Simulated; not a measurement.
Reactions of C₂H₄O₂S, SMILES `O=C(O)CS`.

Gas-phase electronic energies from the program, PBE0-D4/def2-TZVP geometries. CCSD(T)/CBS is the MP2 limit (def2-TZVPP, def2-QZVPP) plus CCSD(T) − MP2 in def2-TZVPP, frozen cores. This one scheme is used for every species. DFT in def2-TZVPP. For Se outer-core shells are correlated without core-valence functions, which leaves a few kJ/mol of doubt a bond. Scalar relativity is left out up to krypton. One conformer a species, not always the lowest.

| reaction | B2PLYP (kJ/mol) | PBE-D4 (kJ/mol) | CCSD/CBS(def2) (kJ/mol) |
| --- | --- | --- | --- |
| `O=C(O)CS` + `CCN` → `CCNCS` + `O=CO` | 40 | 37 | 42 |
| `O=C(O)CS` + `O[SiH2]O` → `O[SiH2]OCS` + `O=CO` | 57 | 50 | 63 |
| `O=C(O)CS` + `O[SiH3]` → `O=C(O)O[SiH3]` + CH₃SH | -19 | -19 | -15 |
| `O=C(O)CS` + H₂Se → `O=C(O)[SeH]` + CH₃SH | 1 | -5 | 10 |

**Question.** Give the CCSD(T)/CBS values in the same order. (Best estimate.)

**Answer.** Computed: 41, 61, -14, 7 kJ/mol.

Largest T1 diagnostic: 0.016, for `O=CO`.

Wall-clock times of runs on species here: PBE0-D4/def2-TZVP vibrational analysis (9 runs), 4.5 s to 2.9 min each. They ran on 2 to 4 threads of various AMD EPYC, Arm Neoverse and Intel Xeon processors (where recorded). Some shared hosts; development build.
